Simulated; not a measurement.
C2H10BN, charge +1, doublet, geometry from GFN2-xTB (a state made from the parent by changing its charge; the spin is typed, not shown lowest); B3LYP5/def2-SVP run with an electronic-structure code.

The input:
Input:
```yaml
crystal:
  periodic: [false, false, false]
  atoms:
    - {symbol: B, position_ang: [1.27329381, 0.22289074, 0.81564376]}
    - {symbol: H, position_ang: [1.85310772, -0.71809117, 1.21289129]}
    - {symbol: H, position_ang: [1.95873847, 0.84540430, 0.03884149]}
    - {symbol: H, position_ang: [1.21768215, 1.24384382, 1.45714512]}
    - {symbol: C, position_ang: [-0.02546032, -1.08672948, -0.87067591]}
    - {symbol: N, position_ang: [-0.14078104, -0.15794898, 0.27480478]}
    - {symbol: C, position_ang: [-0.99920290, 0.98803570, -0.08092066]}
    - {symbol: H, position_ang: [-1.01248517, -1.40664584, -1.20433416]}
    - {symbol: H, position_ang: [0.47539014, -0.58970878, -1.69931072]}
    - {symbol: H, position_ang: [0.55094220, -1.96584426, -0.59151876]}
    - {symbol: H, position_ang: [-0.61907518, -0.67330121, 1.01956030]}
    - {symbol: H, position_ang: [-1.97457455, 0.64664234, -0.42664603]}
    - {symbol: H, position_ang: [-0.53486279, 1.56473490, -0.87874997]}
    - {symbol: H, position_ang: [-1.14788538, 1.63631765, 0.77984863]}
basis:
  gaussian:
    orbitals: def2-SVP
hamiltonian:
  xc: b3lyp5
total_charge: 1
magnetization: {spin_polarized: true, initial_magnetization: 1}
accuracy: high
```

Q: What does the program print? Leave out banner, timings and long lists.

A: 
```
Functional definition: B3LYP5
2732 factors; integrals over basis functions are off by at most 3.3e-9 eV
mean field evaluation 1: about -4375.9678 eV, gradient 4.9e1 eV
mean field evaluation 2: about -4363.6822 eV, gradient 6.9e1 eV
mean field evaluation 4: about -4387.5679 eV, gradient 3.4e0 eV
mean field evaluation 8: about -4387.8718 eV, gradient 9.6e-2 eV
mean field evaluation 16: about -4387.8719 eV, gradient 3.3e-4 eV
mean field -4387.87192251 eV, -161.2513189460 hartree, gradient 3.5e-8 eV, S^2 0.753787; 0 other end points of the search recorded, 0 dependent functions left out
reference -4387.87196358 eV, -161.2513204552 hartree; 17, 16 occupied and 89, 90 virtual orbitals, 2732 factors
Total energy: -4387.87196358 eV, -161.2513204552 hartree
```
